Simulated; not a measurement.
Problem. The mean radii <r> (bohr) of the occupied orbitals of an atom or ion are listed with their occupations. Calculated with a radial shooting solver on a logarithmic mesh with Libxc functionals: Dirac Kohn-Sham, PBEsol, spin-unpolarised, spherical densities, point nucleus.

| orbital | occ. | <r> |
|---|---|---|
| 1s1/2 | 2 | 0.009338 |
| 2s1/2 | 2 | 0.03768 |
| 2p1/2 | 1 | 0.02905 |
| 2p3/2 | 2 | 0.04223 |

Name the element and its charge. Open shells, if any, are shared by 2j + 1.

Solution. Z = 114, flerovium, charge +107: Fl107+ in [He] 2s2 2p3. The 1s radius gives Z: for a bare nucleus <r> = (2 gamma + 1)/(2Z) with gamma = sqrt(1 - (Z/c)^2), 0.009254 bohr for Z = 114, and screening makes it slightly larger (0.009338 here). The occupations add up to 7, and the charge is Z minus that.

The run behind this needed 0.06 s on one thread (processor not recorded).
